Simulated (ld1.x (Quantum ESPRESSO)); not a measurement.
## Wu–Cohen PAW dataset for mendelevium (Md), scalar-relativistic all-electron reference.

ld1.x (Quantum ESPRESSO) 7.5 input, shortened:

```
&input
   title='Md', zed=101., rel=1, dft='WC', iswitch=3,
   config='[Rn] 5f12 6d1 7s2 7p0'
 /
 &inputp
   pseudotype=3, lpaw=.true., tm=.true., lloc=-1, rcloc=1.75,
   nlcc=.true., new_core_ps=.true., rcore=0.70,
   which_augfun='PSQ', rmatch_augfun=0.85
 /
8
6S  1  0   2.00   0.00  1.70  2.10  0.0
7S  2  0   2.00   0.00  1.70  2.10  0.0
6P  2  1   6.00   0.00  2.40  2.70  0.0
7P  3  1   0.00   0.00  2.40  2.70  0.0
6D  3  2   1.00   0.00  2.60  3.30  0.0
6D  3  2   0.00   3.45  2.60  3.30  0.0
5F  4  3  12.00   0.00  1.05  1.15  0.0
5F  4  3   0.00   0.95  1.05  1.15  0.0
 &test
   configts(1)='5f12 6s2 6p6 6d1 7s2 7p0'
 /
```

Q: Does this generation succeed?

A: No. ld1.x (Quantum ESPRESSO) 7.5 stopped with "new_paw_hamiltonian: negative rho": the spherical valence density built from the smooth waves and the augmentation charge turned negative at some radius.

Timing: the calculation behind this lasted 0.21 s of wall time on one thread (processor not recorded).
